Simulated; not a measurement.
The numbers below are computed, except where a source is named.
Correlation energies from several functionals, in hartree. Species: Te4+ [Kr] 4d10 5s2; Sn3+ [Kr] 4d10 5s1. Level of theory: non-relativistic Kohn-Sham, exchange-only LDA, spin-polarised, spherical densities, point nucleus (a radial shooting solver on a logarithmic mesh with Libxc functionals). Every spin shell is full or empty, so the densities are truly spherical. Functionals are evaluated on that one density, not self-consistently.

functional     Te4+     Sn3+
PW92        -4.7769  -4.6186
PZ          -4.7761  -4.6163
Chachiyo    -4.7172  -4.5592
PBEsol      -2.9910  -2.9005
P86         -2.9982  -2.9018
PW91        -2.8625  -2.7747
OP (B88)    -2.4455  -2.3720
revTPSS     -2.6745  -2.5932
B95         -3.2639  -3.1423

Run times: two timed runs behind this took 0.14 s of wall time each, on one thread (processor not recorded).
